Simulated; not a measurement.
Results of a calculation; reference values are marked as such.
P V, configuration [Ne] 3s1.

Level of theory: scalar-relativistic Kohn-Sham, BP86, spin-unpolarised, spherical densities, point nucleus (a radial shooting solver on a logarithmic mesh with Libxc functionals).

Energy parts (hartree):
part                      energy
total                 -338.01541
kinetic                339.19661
electron-nucleus      -783.14774
Hartree                127.74044
exchange-correlation   -21.80471

Orbitals (lengths in bohr, moments of r in powers of bohr; r(max) is where P^2 peaks; r(90%) holds 90 % of the orbital's charge):
\begin{tabular}{lrrrrr}
orbital & occ. & eigenvalue (hartree) & <r^2> & r(90%) & r(max) \\ \hline
1s & 2 & -78.79068 & 0.01443 & 0.185 & 0.06762 \\
2s & 2 & -8.46350 & 0.3181 & 0.811 & 0.4179 \\
2p & 6 & -6.65103 & 0.2893 & 0.803 & 0.3527 \\
3s & 1 & -2.15279 & 2.904 & 2.35 & 1.430 \\
\end{tabular}

The highest occupied level is 3s at -58.580 eV. Summed over all electrons, <r^2> = 5.305 bohr^2, which gives a Langevin (diamagnetic) susceptibility term of -4.2 x 10^-6 cm^3/mol. For comparison, the ionisation energy in NIST's Atomic Spectra Database is 65.025 eV (measured). In exact Kohn-Sham theory the highest level is minus the ionisation energy, but local and semilocal functionals leave it too shallow, through self-interaction and a potential that decays too fast; potentials with the right tail come closer. The density falls to 0.001 e/bohr^3 at r = 2.75 bohr.

Run on one thread of a shared host, so times are rough (Arm Neoverse N1): 0.08 s of CPU time, 0.08 s wall, 14 iterations on 2476 mesh points.

Beside tabulated values, note that spin-unpolarised runs miss the spin-polarisation part of the exchange energy of open shells.
